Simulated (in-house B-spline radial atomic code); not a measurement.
Ionisation energies along the 37-electron series, configuration [Kr] 4d1, as differences of self-consistent energies. Dirac energy differences include first-order Breit, QED and recoil terms. NIST's values go from ground level to ground level; the uncertainty of those that are theory runs from under 0.1 % in few-electron ions to several per cent in heavy many-electron ones. Computed with an all-electron radial atomic-structure program (B-spline basis): Dirac-Hartree-Fock, average of the configuration, finite nuclei.

For ions that NIST doesn't list, the configuration is carried over from the isoelectronic series.

| ion | configuration after | ionisation energy (eV) | IE/(q+1)² (eV) | Breit and QED recoil part (eV) |
| --- | --- | --- | --- | --- |
| Cn75+ | [Ar] 3d10 4s2 4p6 | 5793.7 | 1.0031 | -5.216 |
| Fl77+ | [Ar] 3d10 4s2 4p6 | ? | ? | ? |
| Mc78+ | [Ar] 3d10 4s2 4p6 | ? | ? | ? |
| Lv79+ | [Ar] 3d10 4s2 4p6 | 6387.9 | 0.99811 | -6.0489 |
| Ts80+ | [Ar] 3d10 4s2 4p6 | 6541.2 | 0.99698 | -6.2692 |
| Og81+ | [Ar] 3d10 4s2 4p6 | 6696.3 | 0.99587 | -6.4944 |

Question: Fill in the row of Fl77+.

Answer: ionisation energy (eV): 6087.1; IE/(q+1)² (eV): 1.0005; Breit and QED recoil part (eV): -5.6228.

Question: Fill in the row of Mc78+.

Answer: ionisation energy (eV): 6236.6; IE/(q+1)² (eV): 0.99929; Breit and QED recoil part (eV): -5.8334.

Timing: 12 timed runs behind this took 0.38 to 1.1 s of wall time each (median 0.64 s), on one thread (processor not recorded).
